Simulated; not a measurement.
The protactinium ion Pa2+, configuration [Rn] 5f2 6d1 (the NIST ground configuration). Calculated with a radial shooting solver on a logarithmic mesh with Libxc functionals: Dirac Kohn-Sham, OLYP, spin-unpolarised, spherical densities, finite nucleus; open shells fill j = l - 1/2 first; Fermi nuclear charge, rms radius 5.6995 fm.

Normalised radial functions P(r) = r R(r) (large component), r in bohr:

r           5d5/2    6p3/2    7s1/2
0.00143    0.0000   0.0022   0.0302
0.001954   0.0001   0.0039   0.0359
0.002691   0.0002   0.0068   0.0417
0.003677   0.0006   0.0117   0.0464
0.005063   0.0014   0.0200   0.0488
0.006917   0.0032   0.0330   0.0465
0.009526   0.0076   0.0533   0.0366
0.01301    0.0171   0.0808   0.0169
0.01792    0.0378   0.1152  -0.0136
0.02448    0.0777   0.1460  -0.0478
0.03372    0.1511   0.1547  -0.0719
0.04606    0.2612   0.1122  -0.0622
0.06343    0.3945  -0.0023  -0.0039
0.08666    0.4703  -0.1483   0.0747
0.1193     0.3575  -0.2133   0.0990
0.163     -0.0216  -0.0714   0.0066
0.2245    -0.5149   0.2094  -0.1266
0.3067    -0.6480   0.2851  -0.1009
0.4224    -0.1106  -0.0481   0.1074
0.5817     0.7626  -0.4290   0.1990
0.7947     1.2119  -0.2892  -0.0258
1.094      0.9747   0.3372  -0.3000
1.495      0.4751   0.8126  -0.2138
2.059      0.1341   0.7776   0.2117
2.813      0.0210   0.4271   0.5599
3.874      0.0014   0.1358   0.5787
5.292      0.0000   0.0243   0.3412
7.288      0.0000   0.0017   0.0996
9.956      0.0000   0.0000   0.0128

5d5/2: eigenvalue -102.53 eV, 2 radial nodes at r = 0.161, 0.440 bohr, <r> = 0.919 bohr, 90 % of the charge inside 1.34 bohr. 6p3/2: eigenvalue -32.905 eV, 4 radial nodes at r = 0.0631, 0.177, 0.409, 0.934 bohr, <r> = 1.91 bohr, 90 % of the charge inside 2.74 bohr. 7s1/2 (empty): eigenvalue -14.411 eV, 6 radial nodes at r = 0.0157, 0.0644, 0.165, 0.363, 0.775, 1.78 bohr, <r> = 3.70 bohr, 90 % of the charge inside 5.28 bohr.

The calculation behind this took 0.28 s of wall time on one thread of Arm Neoverse N1. The host was shared with other jobs.
